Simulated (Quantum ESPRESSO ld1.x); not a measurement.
The numbers below are computed, except where a source is named.
Species: Fr3+. Configuration: [Hg] 6p4. Level of theory: scalar-relativistic Kohn-Sham, LDA (Slater exchange, Perdew-Zunger correlation), spin-polarised, spherical densities, point nucleus; open shells are filled with parallel spins first (ld1.x of Quantum ESPRESSO 7.5). Some entries of the table are withheld. Estimate them.

| orbital | occ. | eigenvalue (hartree) | <r> (bohr) |
|---|---|---|---|
| 1s up | 1 | -3725.3412 | 0.01480 |
| 1s down | 1 | -3725.3387 | 0.01480 |
| 2s up | 1 | -682.4013 | 0.06221 |
| 2s down | 1 | -682.4000 | 0.06221 |
| 2p up | 3 | -576.9687 | 0.05720 |
| 2p down | 3 | -576.9669 | 0.05720 |
| 3s up | 1 | -169.0981 | 0.1605 |
| 3s down | 1 | -169.0966 | 0.1605 |
| 3p up | 3 | -139.4016 | 0.1636 |
| 3p down | 3 | -139.3999 | 0.1636 |
| 3d up | 5 | -111.4320 | 0.1484 |
| 3d down | 5 | -111.4305 | 0.1484 |
| 4s up | 1 | -41.6669 | 0.3503 |
| 4s down | 1 | -41.6645 | 0.3503 |
| 4p up | 3 | -31.9492 | 0.3754 |
| 4p down | 3 | -31.9467 | 0.3754 |
| 4d up | 5 | -21.4398 | 0.3916 |
| 4d down | 5 | -21.4370 | 0.3916 |
| 4f up | 7 | -10.0231 | 0.3972 |
| 4f down | 7 | -10.0202 | 0.3971 |
| 5s up | 1 | -9.1888 | 0.7489 |
| 5s down | 1 | -9.1827 | 0.7488 |
| 5p up | 3 | -6.3070 | 0.8469 |
| 5p down | 3 | -6.3001 | 0.8463 |
| 5d up | 5 | -3.1470 | 1.032 |
| 5d down | 5 | -3.1347 | 1.028 |
| 6s up | 1 | -2.0403 | 1.707 |
| 6s down | 1 | -1.9980 | 1.702 |
| 6p up | 3 | (1) | 2.068 |
| 6p down | 1 | (2) | 2.075 |

Answer. 
(1) 6p up eigenvalue (hartree): -1.3839
(2) 6p down eigenvalue (hartree): -1.3378

Run time: the run behind this took 1.1 s of wall time on one thread (processor not recorded).
